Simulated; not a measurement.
The numbers below are computed, except where a source is named.
Species: Lr2+. Configuration: [Hg] 5f14 6p4 7s1 7p2 (not the ground configuration). Code: a radial shooting solver on a logarithmic mesh with Libxc functionals. Model: Dirac Kohn-Sham, BLYP, spin-unpolarised, spherical densities, point nucleus; open shells fill j = l - 1/2 first.

Normalised radial functions P(r) = r R(r) (large component), r in bohr:

r	6p1/2	6p3/2	7p1/2
0.0004858	0.0135	0.0005	0.0051
0.0005701	0.0152	0.0007	0.0057
0.0006636	0.0170	0.0009	0.0064
0.0007788	0.0192	0.0012	0.0072
0.0009139	0.0218	0.0017	0.0082
0.001072	0.0247	0.0022	0.0092
0.001249	0.0279	0.0029	0.0104
0.001465	0.0317	0.0038	0.0119
0.001719	0.0362	0.0051	0.0136
0.002018	0.0415	0.0068	0.0155
0.002349	0.0473	0.0088	0.0177
0.002757	0.0544	0.0116	0.0204
0.003235	0.0626	0.0152	0.0235
0.003766	0.0717	0.0195	0.0268
0.004419	0.0826	0.0254	0.0310
0.005186	0.0951	0.0327	0.0356
0.006086	0.1093	0.0419	0.0410
0.007085	0.1242	0.0526	0.0465
0.008314	0.1412	0.0661	0.0529
0.009757	0.1590	0.0820	0.0596
0.01145	0.1766	0.1002	0.0661
0.01333	0.1918	0.1191	0.0718
0.01564	0.2043	0.1398	0.0765
0.01836	0.2102	0.1595	0.0787
0.02154	0.2062	0.1755	0.0772
0.02508	0.1897	0.1841	0.0710
0.02943	0.1551	0.1818	0.0580
0.03454	0.1006	0.1632	0.0376
0.0402	0.0304	0.1267	0.0113
0.04718	-0.0587	0.0668	-0.0221
0.05537	-0.1530	-0.0127	-0.0574
0.06497	-0.2353	-0.1028	-0.0882
0.07564	-0.2819	-0.1831	-0.1055
0.08876	-0.2756	-0.2402	-0.1030
0.1042	-0.1975	-0.2453	-0.0735
0.1222	-0.0502	-0.1816	-0.0181
0.1423	0.1276	-0.0583	0.0486
0.167	0.3015	0.1109	0.1135
0.196	0.3940	0.2677	0.1472
0.2281	0.3545	0.3451	0.1311
0.2677	0.1656	0.3018	0.0586
0.3142	-0.1257	0.1225	-0.0514
0.3687	-0.4122	-0.1409	-0.1573
0.4292	-0.5645	-0.3772	-0.2095
0.5037	-0.5116	-0.5037	-0.1806
0.5911	-0.2321	-0.4339	-0.0653
0.6937	0.1908	-0.1716	0.0991
0.8075	0.6012	0.1842	0.2452
0.9476	0.9209	0.5610	0.3323
1.112	1.0567	0.8391	0.3158
1.305	1.0080	0.9612	0.1921
1.519	0.8387	0.9296	-0.0006
1.783	0.6039	0.7801	-0.2374
2.092	0.3787	0.5729	-0.4554
2.436	0.2125	0.3775	-0.6013
2.858	0.0991	0.2119	-0.6620
3.354	0.0386	0.1016	-0.6225
3.936	0.0122	0.0407	-0.5063
4.582	0.0033	0.0141	-0.3638
5.377	0.0006	0.0037	-0.2207
6.311	0.0001	0.0007	-0.1123
7.405	0.0000	0.0001	-0.0469
8.621	0.0000	0.0000	-0.0167
10.12	0.0000	0.0000	-0.0044

6p1/2: eigenvalue -70.744 eV, 4 radial nodes at r = 0.0426, 0.128, 0.294, 0.648 bohr, <r> = 1.28 bohr, 90 % of the charge inside 1.83 bohr. 6p3/2: eigenvalue -50.982 eV, 4 radial nodes at r = 0.0541, 0.151, 0.340, 0.749 bohr, <r> = 1.52 bohr, 90 % of the charge inside 2.19 bohr. 7p1/2: eigenvalue -16.465 eV, 5 radial nodes at r = 0.0425, 0.128, 0.293, 0.632, 1.52 bohr, <r> = 3.21 bohr, 90 % of the charge inside 4.59 bohr.

The calculation behind this took 0.35 s on one thread (processor not recorded).
